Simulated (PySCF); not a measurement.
Isomers of C5H8N2Si. The calculation used PySCF 2.14.0, density-fitted response routines, TDDFT PBE0/def2-SVPD, vertical, gas phase, core orbitals frozen in the response. Geometries: GFN2-xTB; one conformer of each isolated species. Triplets are in the Tamm–Dancoff approximation.

Question: Rank by computed lowest singlet excitation energy, lowest first.
A. `CC#C[Si@@H](N)CC#N`
B. `c1ccc(cn1)N[SiH3]`
C. `N#CCC[C@H]([SiH3])C#N`
D. `C([SiH2]C#N)NCC#C`
E. `C=N[SiH2]n1cccc1`
F. `Cc1cnncc1[SiH3]`

Answer: F (3.25 eV), E (3.96 eV), B (4.71 eV), D (5.20 eV), A (5.93 eV), C (7.38 eV).

| SMILES | S1 (eV) | α (au) | T1 (eV) | f (S1) | gap (eV) | HOMO (eV) | S1 mainly |
| --- | --- | --- | --- | --- | --- | --- | --- |
| Cc1cnncc1[SiH3] | 3.25 | 96.0 | 2.53 | 0.004 | 4.88 | -6.52 | H→L (99%) |
| C=N[SiH2]n1cccc1 | 3.96 | 96.4 | 3.39 | 0.001 | 4.87 | -6.09 | H→L (53%) |
| [SiH3]Nc1cccnc1 | 4.71 | 99.4 | 3.67 | 0.069 | 5.63 | -6.33 | H→L (93%) |
| C#CCNC[SiH2]C#N | 5.20 | 92.6 | 4.91 | 0.021 | 6.30 | -6.78 | H→L (96%) |
| CC#C[Si@@H](N)CC#N | 5.93 | 96.9 | 4.96 | 0.002 | 7.42 | -7.69 | H-1→L (80%) |
| N#CCC[C@H]([SiH3])C#N | 7.38 | 90.5 | 6.29 | 0.004 | 8.70 | -9.01 | H→L (48%) |

H and L stand for HOMO and LUMO.

Mean S1 by what the SMILES shows (count): a double or triple bond but no aromatic ring 6.17 eV (3); an aromatic ring 3.97 eV (3).

- `Cc1cnncc1[SiH3]`: Löwdin shares by element: HOMO nitrogen 75%, carbon 15% or more; LUMO carbon 37% or more, nitrogen 36% (atoms not listed hold the other 28%).
- `C=N[SiH2]n1cccc1`: Löwdin shares by element: HOMO carbon 84% or more (atoms not listed hold the other 17%); LUMO carbon 42% or more, nitrogen 33% or more, hydrogen 13% or more.
- `[SiH3]Nc1cccnc1`: Löwdin shares by element: HOMO carbon 41% or more, nitrogen 28% or more (atoms not listed hold the other 31%); LUMO carbon 51% or more, nitrogen 22% or more (atoms not listed hold the other 27%).
- `C#CCNC[SiH2]C#N`: Löwdin shares by element: HOMO nitrogen 53% or more, carbon 17% or more, silicon 8% (atoms not listed hold the other 22%); LUMO carbon 30% or more, nitrogen 21% or more, silicon 21% (atoms not listed hold the other 27%).
- `CC#C[Si@@H](N)CC#N`: Löwdin shares by element: HOMO nitrogen 52% or more, silicon 11%, hydrogen 7% or more, carbon 5% or more (atoms not listed hold the other 25%); LUMO carbon 39% or more, silicon 21%, nitrogen 6% or more (atoms not listed hold the other 34%).
- `N#CCC[C@H]([SiH3])C#N`: Löwdin shares by element: HOMO carbon 37% or more, nitrogen 28% or more, silicon 13% (atoms not listed hold the other 21%); LUMO silicon 25%, carbon 15% or more, hydrogen 7% or more (atoms not listed hold the other 52%).

Timing: 6 timed runs behind this (TDDFT PBE0/def2-SVPD; inputs of 16 atoms) needed 40 s to 2 min of wall time each (median 54 s), on one thread of Arm Neoverse N1 or Arm Neoverse V2 (where recorded). Some hosts were shared with other jobs.
